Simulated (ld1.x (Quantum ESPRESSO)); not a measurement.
**Nb: PAW pseudisation with LDA (PZ), non-relativistic reference atom.**

Input for ld1.x (Quantum ESPRESSO) 7.5:

```
&input
   title='Nb', zed=41., rel=0, dft='PZ', iswitch=3,
   config='[Kr] 4d4 5s1 5p0',
   nld=3, rlderiv=4.00, eminld=-2.0, emaxld=5.0, deld=0.02
 /
 &inputp
   pseudotype=3, lpaw=.true., tm=.true., lloc=-2, rcloc=3.05,
   nlcc=.false.,
   which_augfun='PSQ', rmatch_augfun=2.05,
   file_pseudopw='Nb.UPF', file_wfcaegen='ae.wfc', file_wfcncgen='nc.wfc', file_beta='beta', file_chi='chi', file_wfcusgen='us.wfc'
 /
6
5S  1  0   1.00   0.00  2.85  3.70  0.0
5S  1  0   0.00   0.10  2.85  3.70  0.0
5P  2  1   0.00   0.00  2.85  3.50  0.0
5P  2  1   0.00   0.80  2.85  3.50  0.0
4D  3  2   4.00   0.00  2.55  3.10  0.0
4D  3  2   0.00   1.05  2.55  3.10  0.0
 &test
   configts(1)='4d4 5s1 5p0'
 /
```

Command:

```bash
ld1.x < Nb.in > Nb.out
```

Resulting log (shortened: banner, matrices, multipoles, cross overlaps and the repeated all-electron block are left out):

```
Program LD1 v.7.5
     --------------------------- All-electron run ----------------------------

     Nb

     atomic number is 41.00
     dft =PZ   lsd =0 sic =0 latt =0  beta=0.20 tr2=1.0E-14
     Exchange-correlation= PZ
                           (   1   1   0   0   0   0   0)
     mesh =1227 r(mesh) = 100.62774 a.u. xmin = -7.00 dx = 0.01250
     1 Ry =  13.60569312 eV

     n l     nl                  e(Ry)          e(Ha)          e(eV)
     1 0     1S 1( 2.00)     -1347.5276      -673.7638    -18334.0469
     2 0     2S 1( 2.00)      -185.4833       -92.7417     -2523.6290
     2 1     2P 1( 6.00)      -170.5461       -85.2730     -2320.3973
     3 0     3S 1( 2.00)       -30.7881       -15.3941      -418.8941
     3 1     3P 1( 6.00)       -25.1064       -12.5532      -341.5902
     4 0     4S 1( 2.00)        -4.0730        -2.0365       -55.4162
     4 1     4P 1( 6.00)        -2.4998        -1.2499       -34.0112
     3 2     3D 1(10.00)       -14.6804        -7.3402      -199.7371
     4 2     4D 1( 4.00)        -0.2507        -0.1253        -3.4106
     5 0     5S 1( 1.00)        -0.2892        -0.1446        -3.9347
     5 1     5P 1( 0.00)        -0.0886        -0.0443        -1.2052

     final scf error:  8.8E-15 reached in  41 iterations

     Etot =   -7502.356835 Ry,   -3751.178417 Ha, -102074.764790 eV

     Ekin =    7497.006469 Ry,    3748.503234 Ha,  102001.969358 eV
     Encl =  -17876.941810 Ry,   -8938.470905 Ha, -243228.184248 eV
     Eh   =    3102.940732 Ry,    1551.470366 Ha,   42217.659372 eV
     Exc  =    -225.362225 Ry,    -112.681112 Ha,   -3066.209271 eV

     normalization and overlap integrals

     s(1S/1S) =  1.000000  <r> =   0.0372  <r2> =    0.0019  r(max) =   0.0247
     s(2S/2S) =  1.000000  <r> =   0.1631  <r2> =    0.0313  r(max) =   0.1386
     s(2P/2P) =  1.000000  <r> =   0.1398  <r2> =    0.0238  r(max) =   0.1080
     s(3S/3S) =  1.000000  <r> =   0.4559  <r2> =    0.2380  r(max) =   0.4061
     s(3P/3P) =  1.000000  <r> =   0.4515  <r2> =    0.2373  r(max) =   0.3961
     s(4S/4S) =  1.000000  <r> =   1.1860  <r2> =    1.5975  r(max) =   1.0501
     s(4P/4P) =  1.000000  <r> =   1.3135  <r2> =    1.9847  r(max) =   1.1319
     s(3D/3D) =  1.000000  <r> =   0.4324  <r2> =    0.2253  r(max) =   0.3325
     s(4D/4D) =  1.000000  <r> =   2.1752  <r2> =    6.0169  r(max) =   1.4902
     s(5S/5S) =  1.000000  <r> =   3.8011  <r2> =   16.5949  r(max) =   3.1548
     s(5P/5P) =  1.000000  <r> =   5.3324  <r2> =   33.3299  r(max) =   4.2585

     ------------------------ End of All-electron run ------------------------

     --------------------- Generating PAW atomic setup --------------------

      Generating local potential from pseudized AE potential:
      Matching radius rcloc =   3.0500
      Enforcing V''(0)=0 (lloc=-2)

      Local pseudo, rcloc= 3.039 Estimated cut-off energy=     3.48 Ry

      Computing core charge for PAW:

       r > 1.67 : true rho core
       r < 1.67 : rho core = a sin(br)/r    a=   4.49  b=   1.57

      Integrated core pseudo-charge :   6.54
      Wfc-us  5S rcutus= 3.711  Estimated cut-off energy=     3.40 Ry
      Wfc-us  5S rcutus= 3.711  Estimated cut-off energy=     4.34 Ry
      Wfc-us  5P rcutus= 3.530  Estimated cut-off energy=     5.81 Ry
      Wfc-us  5P rcutus= 3.530  Estimated cut-off energy=     7.52 Ry
      Wfc-us  4D rcutus= 3.116  Estimated cut-off energy=    12.06 Ry
      Wfc-us  4D rcutus= 3.116  Estimated cut-off energy=    10.45 Ry

     Required augmentation: PSQ   radius:    2.050000

     Q pseudized with Bessel functions
     Expected ecutrho=     102.4861 due to l1=  2   l2=  2

     Estimated PAW energy = -230.595447 Ryd

     ------------------- End of pseudopotential generation -------------------

     Computing logarithmic derivative in   3.97569
     Computing logarithmic derivative in   3.97569
     Computing the partial wave expansion
     R is outside the sphere for l=    0 j= 0.00
     R is outside the sphere for l=    0 j= 0.00
     R is outside the sphere for l=    1 j= 0.00
     R is outside the sphere for l=    1 j= 0.00
     R is outside the sphere for l=    2 j= 0.00
     R is outside the sphere for l=    2 j= 0.00

     ---------------------- Testing the pseudopotential ----------------------

     Nb

     atomic number is 41.00   valence charge is  5.00
     dft = SLA  PZ   NOGX NOGC   lsd =0 sic =0 latt =0  beta=0.20 tr2=1.0E-14
     mesh =1227 r(mesh) = 100.62774 xmin = -7.00 dx = 0.01250

     n l     nl             e AE (Ry)        e PS (Ry)    De AE-PS (Ry)
     3 2     4D   1( 4.00)       -0.25068       -0.25068       -0.00000
     1 0     5S   1( 1.00)       -0.28919       -0.28919        0.00000
     2 1     5P   1( 0.00)       -0.08858       -0.08858        0.00000

     eps = 9.3E-16  iter =  1

     Etot =   -7502.356835 Ry,   -3751.178417 Ha, -102074.764790 eV
     Etotps =  -230.595447 Ry,    -115.297724 Ha,   -3137.410893 eV

     Ekin =      28.742671 Ry,      14.371335 Ha,     391.063958 eV
     Encl =     -43.286179 Ry,     -21.643089 Ha,    -588.938461 eV
     Ehrt =       9.310228 Ry,       4.655114 Ha,     126.672107 eV
     Ecxc =    -225.362168 Ry,    -112.681084 Ha,   -3066.208496 eV

     ---------------------- End of pseudopotential test ----------------------
```

Generation and configuration tests took about 0.86 s on one core of a shared server CPU.
